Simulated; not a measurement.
Gas-phase electronic energies from the program, PBE0-D4/def2-TZVP geometries. CBS: MP2 limit from def2 TZ/QZ plus the TZ coupled-cluster correction, frozen cores. DFT in def2-TZVPP. HSE06 is defined as in plane-wave codes. Each species was taken in one conformer, which may not be the lowest.

`C=C(C)O[SiH3]` → `C[SiH2]CC=O`  (isomerisation)

```
   level  ΔE (kJ/mol)
HSE06-D4          9.6
  revPBE         -1.1
```

**Question.** What does CCSD(T)/CBS give? (Estimate.)

**Answer.** Computed: +19.0 kJ/mol. The listed levels differ from it by -9.4, -20.1 kJ/mol.

Largest T1 diagnostic among the species: 0.013.

From PBE to PBE0 (25 % exact exchange), in def2-TZVPP and without D4, ΔE moves by +4.4 kJ/mol. At CCSD(T), def2-SVP lies −18.1 kJ/mol from the extrapolated value and def2-TZVPP −3.3 kJ/mol. In def2-TZVPP, CCSD(T) changes the Hartree–Fock value by −10.8 kJ/mol (the triples alone add −1.4 kJ/mol) and MP2 changes it by −10.4 kJ/mol.

CCSD(T)/CBS has its own doubt, a few kJ/mol and more with outer-core shells, so smaller differences from it don't rank the levels.

Wall-clock times of runs on species here (13 atoms): PBE0-D4/def2-TZVPP single point (2 runs), 3.4 to 3.6 s each; CCSD(T)/def2-TZVPP single point (2 runs), 2.1 to 3.9 min each. They ran on 4 threads of Arm Neoverse V1 or Intel Xeon Platinum 8488C. The hosts were shared with other jobs. The program was a development build.
